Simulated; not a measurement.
Task: The mean radii <r> (bohr) of the occupied orbitals of an atom or ion are listed with their occupations. Calculated with a radial shooting solver on a logarithmic mesh with Libxc functionals: scalar-relativistic Kohn-Sham, BLYP, spin-polarised, spherical densities, point nucleus.

| orbital | occ. | <r> |
|---|---|---|
| 1s up | 1 | 0.01138 |
| 1s down | 1 | 0.01138 |
| 2s up | 1 | 0.04775 |
| 2s down | 1 | 0.04775 |
| 2p up | 3 | 0.04633 |
| 2p down | 3 | 0.04633 |
| 3s up | 1 | 0.1238 |
| 3s down | 1 | 0.1238 |
| 3p up | 3 | 0.1312 |
| 3p down | 3 | 0.1312 |
| 3d up | 5 | 0.1201 |
| 3d down | 5 | 0.1201 |
| 4s up | 1 | 0.2653 |
| 4s down | 1 | 0.2653 |
| 4p up | 3 | 0.2917 |
| 4p down | 3 | 0.2917 |
| 4d up | 5 | 0.3013 |
| 4d down | 5 | 0.3013 |
| 4f up | 7 | 0.2897 |
| 4f down | 7 | 0.2897 |
| 5s up | 1 | 0.5341 |
| 5s down | 1 | 0.5341 |
| 5p up | 3 | 0.6103 |
| 5p down | 3 | 0.6103 |
| 5d up | 5 | 0.7020 |
| 5d down | 5 | 0.7020 |
| 6s up | 1 | 1.169 |
| 6s down | 1 | 1.169 |
| 6p up | 3 | 1.500 |
| 6p down | 3 | 1.495 |
| 5f up | 7 | 0.9887 |
| 5f down | 7 | 0.9863 |
| 7s up | 1 | 2.971 |

Name the element and its charge. Open shells, if any, are filled with parallel spins first.

Result: Z = 103, lawrencium, charge +2: Lr2+ in [Rn] 5f14 7s1. The 1s radius gives Z: for a bare nucleus <r> = (2 gamma + 1)/(2Z) with gamma = sqrt(1 - (Z/c)^2), 0.01126 bohr for Z = 103, and screening makes it slightly larger (0.01138 here). The occupations add up to 101, and the charge is Z minus that.

Cost: the run behind this needed 0.48 s on one thread (processor not recorded).
